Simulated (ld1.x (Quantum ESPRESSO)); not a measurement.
An all-electron radial function and its pseudo partner (Am (Z = 95))

Columns: radius, all-electron u(r) and pseudo u(r) of the 7s shell (level -4.18 eV) of americium in the configuration [Xe] 4f14 5d10 6s2 5f7 6p6 6d0 7s1.75 7p0.25; PBEsol, scalar-relativistic, RRKJ scheme, ld1.x (Quantum ESPRESSO) 7.5.

| r (bohr) | all-electron | pseudo |
| --- | --- | --- |
| 0.170 | -0.0375 | 0.0194 |
| 0.340 | 0.0052 | 0.0386 |
| 0.510 | 0.1679 | 0.0575 |
| 0.680 | 0.0376 | 0.0760 |
| 0.850 | -0.1491 | 0.0942 |
| 1.020 | -0.2513 | 0.1124 |
| 1.190 | -0.2546 | 0.1315 |
| 1.360 | -0.1886 | 0.1529 |
| 1.530 | -0.0856 | 0.1782 |
| 1.700 | 0.0300 | 0.2096 |
| 1.870 | 0.1431 | 0.2489 |
| 2.040 | 0.2452 | 0.2966 |
| 2.210 | 0.3326 | 0.3513 |
| 2.380 | 0.4041 | 0.4083 |
| 2.550 | 0.4603 | 0.4606 |
| 2.720 | 0.5026 | 0.5026 |
| 2.890 | 0.5327 | 0.5327 |
| 3.060 | 0.5524 | 0.5524 |
| 3.230 | 0.5632 | 0.5632 |
| 3.400 | 0.5667 | 0.5667 |
| 3.570 | 0.5640 | 0.5640 |
| 3.740 | 0.5564 | 0.5564 |
| 3.910 | 0.5446 | 0.5446 |
| 4.080 | 0.5297 | 0.5297 |
| 4.250 | 0.5121 | 0.5121 |
| 4.420 | 0.4927 | 0.4927 |

**Question.** How many radial nodes do the two functions have?

**Answer.** The all-electron 7s function has n − l − 1 = 6 (the table is too coarse to show those close to the nucleus); the pseudo-wave has 0, since the states of the same l below it are removed with the core.

**Question.** At about which radius was the pseudo-wave matched?

**Answer.** 2.75 bohr. The columns agree to 0.0005 from 2.55 bohr on; several derivatives are matched, so the curves merge somewhat inside the radius.

**Question.** Where does each function peak?

**Answer.** Outermost all-electron maximum near 3.40 bohr, pseudo maximum near 3.40 bohr (to the table’s step).

**Question.** Is the pseudo-wave norm-conserving?

**Answer.** Yes: the RRKJ scheme keeps the norm inside the radius equal to the all-electron one, which fixes the energy derivative of the logarithmic derivative at the level.

Time and hardware: the calculation behind this took 4.8 s (wall time) on one thread (processor not recorded).
